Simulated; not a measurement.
Reactions of `N[SiH2][AlH][TeH]`.

Program: an electronic-structure code. Geometries: PBE0-D4/def2-TZVP. ΔE: electronic, gas phase. CBS: MP2 limit from def2 TZ/QZ plus the TZ coupled-cluster correction, frozen cores. This one scheme is used for every species. Functionals use def2-TZVPP. def2 core potentials past Kr. For As, Te outer-core shells are correlated without core-valence functions, which leaves a few kJ/mol of doubt a bond. Scalar relativity is left out up to krypton. One conformer a species, not always the lowest. Close contacts that the SMILES don't draw, and that count in the energies: S···Al 2.50 Å in `N[SiH2][AlH][SiH2]S`; H···Al 2.00 Å in `N[SiH2][AlH][S][SiH3]`.

```
                                                                reaction  CCSD(T)/CBS(def2) (kcal/mol)
                  `N[SiH2][AlH][TeH]` + PH₃ → `P[TeH]` + `N[SiH2][AlH2]`                          23.6
       `N[SiH2][AlH][TeH]` + `N[AsH2]` → `N[AsH][TeH]` + `N[SiH2][AlH2]`                          15.2
      `N[SiH2][AlH][TeH]` + `N[SiH3]` → `N[SiH2][TeH]` + `N[SiH2][AlH2]`                          14.6
               `N[SiH2][AlH][TeH]` + CH₃SH → `SC[TeH]` + `N[SiH2][AlH2]`                             ?
 `N[SiH2][AlH][TeH]` + `CCC[SiH2]S` → `N[SiH2][AlH][SiH2]S` + `CCC[TeH]`                          32.0
 `N[SiH2][AlH][TeH]` + `OBS[SiH3]` → `N[SiH2][AlH][S][SiH3]` + `OB[TeH]`                             ?
`N[SiH2][AlH][TeH]` + `N=C[SiH3]` → `N=C([SiH3])[TeH]` + `N[SiH2][AlH2]`                          33.2
```

(1) Fill in the missing values. (Estimate.)

Largest T1 diagnostic: 0.014, for `OBS[SiH3]`.

## Answers

(1) The calculation gave: `N[SiH2][AlH][TeH]` + CH₃SH → `SC[TeH]` + `N[SiH2][AlH2]`: +39.7 kcal/mol; `N[SiH2][AlH][TeH]` + `OBS[SiH3]` → `N[SiH2][AlH][S][SiH3]` + `OB[TeH]`: +3.1 kcal/mol.

Wall times of runs on species here (4 to 15 atoms): PBE0-D4/def2-TZVPP single point (18 runs), 0.35 to 6.5 s each on 2 to 4 threads, plus one NVIDIA H100 GPU for one of the runs; PBE0-D4/def2-TZVP vibrational analysis (13 runs), 7.5 s to 3.9 min each on 2 to 4 threads. They ran on various AMD EPYC, Arm Neoverse and Intel Xeon processors (where recorded). Some hosts and some GPUs were shared, so the times are rough. The program was a development build.
